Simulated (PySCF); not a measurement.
**Ds⁹²⁺ (darmstadtium, charge +92): Hartree-Fock from Schrödinger to Dirac-Coulomb-Breit**

Occupied: 1s1/2, 2s1/2, 2p1/2, 2p3/2, 3s1/2, 3p1/2, 3p3/2. Hartree-Fock calculated with PySCF 2.14 in an uncontracted even-tempered set (18 s from 19 bohr⁻², ratio 2.3; 17 p from 23 bohr⁻², ratio 2.3), Gaussian nucleus throughout. NR is non-relativistic, sf-X2C the spin-free one-electron X2C Hamiltonian, X2C adds the bare one-electron spin-orbit term, X2C-SNSO screens it by Boettger's factors, DC is four-component Dirac-Coulomb, and the Gaunt and Breit terms are added at first order (total energies over the DC spinors, levels after relaxing the spinors in that mean field). QED terms are absent. Levels marked empty are virtual spinors of this ion; the basis has s and p functions only, so 3d, which can lie below the n = 4 levels, is absent.

| Hamiltonian | E (hartree) | E − E(DC) (hartree) | CPU seconds |
| --- | --- | --- | --- |
| NR | -27652.4989 | 5491.5868 | 0.47 |
| sf-X2C | -32805.2063 | 338.8794 | 0.38 |
| X2C | -33121.7437 | 22.3420 | 0.38 |
| X2C-SNSO | -33107.4383 | 36.6474 | 0.38 |
| DC | -33144.0857 | 0.0000 | 17 |
| DC+Gaunt | -33076.7032 | 67.3825 | 28 |
| DC+Breit | -33082.6703 | 61.4153 | 78 |

```json
{"level (eV)": "1s1/2", "NR": "-155227.3", "sf-X2C": "-192355.2", "X2C": "-192090.4", "X2C-SNSO": "-192102.4", "DC": "-192518.6", "DC+Gaunt": "-191512.9", "DC+Breit": "-191580.9"}
{"level (eV)": "2s1/2", "NR": "-35040.4", "sf-X2C": "-46118.0", "X2C": "-46038.4", "X2C-SNSO": "-46041.8", "DC": "-46123.4", "DC+Gaunt": "-45987.5", "DC+Breit": "-46000.4"}
{"level (eV)": "2p1/2", "NR": "-34395.4", "sf-X2C": "-37417.6", "X2C": "-45274.1", "X2C-SNSO": "-45049.6", "DC": "-45145.4", "DC+Gaunt": "-44928.3", "DC+Breit": "-44943.7"}
{"level (eV)": "2p3/2", "NR": "-34395.4", "sf-X2C": "-37417.6", "X2C": "-35130.4", "X2C-SNSO": "-35168.1", "DC": "-35212.3", "DC+Gaunt": "-35098.4", "DC+Breit": "-35114.8"}
{"level (eV)": "3s1/2", "NR": "-14561.5", "sf-X2C": "-17969.5", "X2C": "-17946.5", "X2C-SNSO": "-17947.6", "DC": "-17967.9", "DC+Gaunt": "-17933.0", "DC+Breit": "-17937.4"}
{"level (eV)": "3p1/2", "NR": "-14278.1", "sf-X2C": "-15498.4", "X2C": "-17595.2", "X2C-SNSO": "-17537.6", "DC": "-17563.5", "DC+Gaunt": "-17509.5", "DC+Breit": "-17514.7"}
{"level (eV)": "3p3/2", "NR": "-14278.1", "sf-X2C": "-15498.4", "X2C": "-14855.2", "X2C-SNSO": "-14865.9", "DC": "-14876.8", "DC+Gaunt": "-14846.9", "DC+Breit": "-14852.3"}
{"level (eV)": "4s1/2 (empty)", "NR": "-7784.4", "sf-X2C": "-9170.7", "X2C": "-9164.6", "X2C-SNSO": "-9164.9", "DC": "-9172.2", "DC+Gaunt": "-9158.5", "DC+Breit": "-9160.5"}
{"level (eV)": "4p1/2 (empty)", "NR": "-7669.6", "sf-X2C": "-8225.9", "X2C": "-9024.6", "X2C-SNSO": "-9003.0", "DC": "-9012.9", "DC+Gaunt": "-8992.4", "DC+Breit": "-8994.8"}
{"level (eV)": "4p3/2 (empty)", "NR": "-7669.6", "sf-X2C": "-8225.9", "X2C": "-7976.4", "X2C-SNSO": "-7980.5", "DC": "-7984.4", "DC+Gaunt": "-7972.8", "DC+Breit": "-7975.2"}
```

| interval (eV) | X2C | X2C-SNSO | DC | DC+Gaunt | DC+Breit |
| --- | --- | --- | --- | --- | --- |
| 2p3/2 − 2p1/2 | 10140 | 9882 | 9933 | 9830 | 9829 |
| 3p3/2 − 3p1/2 | 2740 | 2672 | 2687 | 2663 | 2662 |
| 4p3/2 − 4p1/2 | 1048 | 1023 | 1028 | 1020 | 1020 |

Weight of the small component: 1s1/2 0.197, 2s1/2 0.0488, 2p1/2 0.0492, 2p3/2 0.0380, 3s1/2 0.0187, 3p1/2 0.0186, 3p3/2 0.0156, 4s1/2 0.00938, 4p1/2 0.00932, 4p3/2 0.00808.

Koopmans' value for the highest occupied level at DC+Breit: 14852.3 eV, against an ionisation energy of 14800 ± 400 eV (theoretical estimate listed by NIST; NIST Atomic Spectra Database, ionization energies); the former lacks relaxation, correlation, QED and recoil.

The whole ladder took 130 s of wall time on 1 thread of Neoverse-V2 (shared host), launched as `OMP_NUM_THREADS=1 python relrun3.py TASK.json OUT` (a driver that calls PySCF for each Hamiltonian).

Dirac-Coulomb iterations, started from the X2C spinors:

```
with_ssss True, with_gaunt False, with_breit False
light speed = 137.03599967994
init E= -32659.6050989488
cycle= 1 E= -33144.0581935153  delta_E= -484  |g|= 14.5  |ddm|= 0.382
cycle= 2 E= -33144.08564479  delta_E= -0.0275  |g|= 0.232  |ddm|= 0.0243
cycle= 3 E= -33144.085670445  delta_E= -2.57e-05  |g|= 0.00549  |ddm|= 0.00118
cycle= 4 E= -33144.0856704637  delta_E= -1.87e-08  |g|= 5.05e-05  |ddm|= 2.85e-05
```
